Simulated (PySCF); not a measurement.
C₂H₉FSi₂, SMILES C[Si@@H](F)C[SiH3].

Geometry: TPSSh-D3(BJ)/def2-SVP. The structure was generated by enumeration; whether it is a known compound was not checked. The values are those of a single conformer.

Two levels are set side by side: TDA-PBE/def2-SVPD (PySCF) and TDA-PBE0/def2-SVPD (PySCF). Vertical, same geometry. The lowest singlet is HOMO→LUMO 98 % with PBE and HOMO→LUMO 95 % with the other functional; states are paired by order. Differences are taken from unrounded values.

| quantity | TDA-PBE0 | TDA-PBE | TDA-PBE minus TDA-PBE0 |
|---|---|---|---|
| lowest singlet excitation (eV) | 7.87 | 7.10 | -0.77 |
| lowest triplet excitation (TDA) (eV) | 7.49 | 6.87 | -0.63 |
| first bright state (f over 0.05) (eV) | 7.95 | 7.25 | -0.70 |
| its oscillator strength | 0.16 | 0.13 | -0.04 |

A lower first singlet is the usual sign of a functional without exact exchange. Differences between two approximate levels are no errors against the true value.

Rough cost on one machine, each run with all the roots and properties that it gave: TDA-PBE0 against TDA-PBE about 3 times.
